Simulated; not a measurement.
Dispersion coefficients C6 (hartree bohr^6) between ground-configuration atoms and ions, from the Casimir-Polder integral (3/pi) of alpha_A(iw) alpha_B(iw). All-electron calculation, scalar-relativistic Kohn-Sham, exchange-only LDA, spin-polarised, spherical densities, finite nucleus; open shells are filled with parallel spins first (spin-orbit coupling, left out, can overturn this in heavy ions); Fermi nuclear charge, rms radius of each element as measured or else 0.836 A^(1/3) + 0.57 fm. Program: a radial shooting solver on a logarithmic mesh with Libxc functionals. Response by self-consistent Sternheimer equations with the Hartree and adiabatic exchange-only LDA kernel, the relativistic mass of each level held fixed and spin-orbit coupling left out. For heavy and open-shell atoms this level of theory can miss by tens of per cent.

C6,Ir,Ir+,Ir2+,Ir3+,Ir4+,Ir5+,Ir6+
Ir,544.8,,,,,,
Ir+,329.0,205.0,,,,,
Ir2+,183.5,119.0,72.83,,,,
Ir3+,130.0,86.03,54.06,40.67,,,
Ir4+,96.16,64.64,41.46,31.53,24.67,,
Ir5+,73.50,50.01,32.60,25.02,19.72,15.86,
Ir6+,57.24,39.35,26.01,20.11,15.96,12.91,10.56

Static polarisabilities (bohr^3): Ir ([Xe] 4f14 5d7 6s2) 49.71, Ir+ ([Xe] 4f14 5d7 6s1) 24.84, Ir2+ ([Xe] 4f14 5d7) 11.08, Ir3+ ([Xe] 4f14 5d6) 7.075, Ir4+ ([Xe] 4f14 5d5) 4.864, Ir5+ ([Xe] 4f14 5d4) 3.524, Ir6+ ([Xe] 4f14 5d3) 2.627. The combination rule 2 Ca Cb / ((alpha_b/alpha_a) Ca + (alpha_a/alpha_b) Cb) gives 19.73 for Ir3+-Ir6+, against 20.11 from the integral.

Run times: 7 timed runs behind this needed 1.9 to 6.5 s of wall time each (median 2 s), on one thread (processor not recorded).
